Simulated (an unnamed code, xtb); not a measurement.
# Relative energy of two structures of CHAlCaFO−

Structure X: a singlet given by its coordinates. Structure Y: a singlet given by its coordinates. Both are isolated ions in the gas phase, relaxed with PBE0-D3(BJ)/def2-SVPD.

X (Å):

```xyz
6

C    -3.4081   -0.1628   -1.7055
Al   -3.6925   -1.9730   -0.9179
Ca   -2.6268   -0.0233    1.0161
F    -2.2234    1.4100    2.4089
O    -3.3147    0.6984   -2.5099
H    -4.5380   -1.0350    0.2959
```

Close contacts (Å): C1–Al2 1.99, C1–Ca3 2.83, C1–O5 1.18, Al2–Ca3 2.95, Ca3–F4 2.04, Al2–H6 1.75, Ca3–H6 2.28.

Y (Å):

```csv
atom,x (Å),y (Å),z (Å)
C,-3.2849,0.5397,-1.1880
Al,-3.6853,-0.3240,0.4344
Ca,-1.6304,-1.0370,-1.1904
F,-4.9017,-0.1307,1.6382
O,-2.5830,-1.6666,0.5624
H,-3.5639,1.5029,-1.6378
```

Close contacts (Å): C1–Al2 1.88, C1–Ca3 2.29, Al2–Ca3 2.71, Al2–F4 1.72, Al2–O5 1.74, Ca3–O5 2.09, C1–H6 1.10.

Task: Which of the two would you expect CCSD(T)/def2-SVPD + ΔMP2/def2-TZVPPD electronic energies to favour?

Result: Structure Y; the calculation gives E(Y) − E(X) = −18.9 kcal/mol.

Level by level:

```tsv
level	geometry	E(Y) − E(X) (kcal/mol)	departure from the last row (kcal/mol)	job, with rough time for the two
PBE0-D3(BJ)/def2-SVPD	PBE0-D3(BJ)/def2-SVPD	−11.1	+7.8	optimisation, 96 s
HF/def2-SVPD	PBE0-D3(BJ)/def2-SVPD	−6.2	+12.8	part of the CCSD(T) run
MP2/def2-SVPD	PBE0-D3(BJ)/def2-SVPD	−21.8	−2.9	part of the CCSD(T) run
CCSD(T)/def2-SVPD	PBE0-D3(BJ)/def2-SVPD	−13.3	+5.6	single point
CCSD(T)/def2-SVPD + ΔMP2/def2-TZVPPD	PBE0-D3(BJ)/def2-SVPD	−18.9		single point, 1.8 min
```

The levels shown agree on the order. The largest departure from CCSD(T)/def2-SVPD + ΔMP2/def2-TZVPPD is that of HF/def2-SVPD, 12.8 kcal/mol. At CCSD(T)/def2-SVPD + ΔMP2/def2-TZVPPD a triplet with the links of Y lies below this singlet. Levels run at GFN2-xTB geometries aren't shown. The last row adds to CCSD(T) the change of the MP2 difference between the two basis sets, here −5.6 kcal/mol, a large step that makes the value less sure.

With harmonic frequencies from PBE0-D3(BJ)/def2-SVPD (ideal gas, rigid rotor, one conformer each, 600 K, 1 atm): on the last row, ΔE + ΔZPE = −16.6 kcal/mol. A mode under 50 cm⁻¹ makes harmonic enthalpies and free energies unreliable, so none is given.

The T1 diagnostic of structures X and Y is large, so the coupled-cluster value is less sure. The correlated steps freeze 13 core orbitals; the last core shell of Ca is correlated, in a basis made for valence electrons. Programs: unnamed code; the last row on 2 threads of Arm Neoverse V1 on a shared host.
